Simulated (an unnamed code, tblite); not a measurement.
Cost and result up the ladder for C₁₀H₂₄O₆Ti (relaxed from a model of cis-Ti(OEt)2(moe)2, whose bonding it doesn't keep) (41 atoms). Total charge 0; singlet. Geometry: PBE-D4/def2-SVP.

```
atom   x (Å)   y (Å)   z (Å)
 Ti1  -0.637  -0.459   0.465
  O2  -0.517  -0.591   2.261
  C3  -1.117   0.071   3.348
  C4  -0.255   1.236   3.825
  H5  -2.131   0.437   3.055
  H6  -1.262  -0.665   4.174
  H7  -0.729   1.756   4.683
  H8   0.746   0.877   4.141
  H9  -0.110   1.965   3.001
 O10   1.125  -0.812  -0.054
 C11   1.824  -1.985   0.293
 C12   3.212  -1.999  -0.341
 H13   1.917  -2.061   1.405
 H14   1.250  -2.889  -0.029
 H15   3.762  -2.923  -0.067
 H16   3.143  -1.954  -1.448
 H17   3.811  -1.128  -0.002
 O18  -1.993   0.797   0.237
 C19  -1.971   2.184   0.136
 C20  -0.625   2.628  -0.436
 O21   0.341   1.796   0.199
 C22   1.689   2.081  -0.133
 H23  -2.117   2.652   1.141
 H24  -2.792   2.564  -0.519
 H25  -0.422   3.705  -0.228
 H26  -0.584   2.471  -1.541
 H27   1.835   2.119  -1.237
 H28   2.004   3.055   0.305
 H29   2.294   1.251   0.271
 O30  -1.511  -2.006  -0.011
 C31  -2.190  -2.189  -1.224
 C32  -1.272  -1.856  -2.391
 O33  -0.852  -0.506  -2.220
 C34   0.260  -0.164  -3.022
 H35  -3.093  -1.533  -1.272
 H36  -2.535  -3.245  -1.322
 H37  -1.793  -1.986  -3.371
 H38  -0.386  -2.536  -2.375
 H39   1.168  -0.735  -2.722
 H40   0.050  -0.337  -4.103
 H41   0.462   0.914  -2.872
```

The unnamed code on 2 threads of AMD EPYC 7R13 on a shared host and a share (18 GiB) of an NVIDIA H100 80GB HBM3; xTB runs through tblite. Times are rough, summed over both states, and most runs start from the orbitals of an earlier one. PBE0-D4/def2-TZVP serves as the yardstick here, not as an exact answer. The other state is a triplet.

The xTB rows come from tblite. Single mean-field runs in def2-TZVP are fitted with def2-universal-jkfit.

xTB has no spin-polarisation term.

| level | functions | wall time | vertical triplet (eV) | difference from PBE0-D4/def2-TZVP (eV) |
| --- | --- | --- | --- | --- |
| GFN2-xTB | 97 | – | 4.16 | -0.03 |
| GFN1-xTB | 121 | – | 3.78 | -0.41 |
| PBE-D4/def2-TZVP | 685 | 19 s | 4.19 | -0.01 |
| r2SCAN-D4/def2-TZVP (with forces) | 685 | 21 s | 4.22 | 0.02 |
| PBE0-D4/def2-TZVP (with forces) | 685 | 29 s | 4.20 | 0.00 |
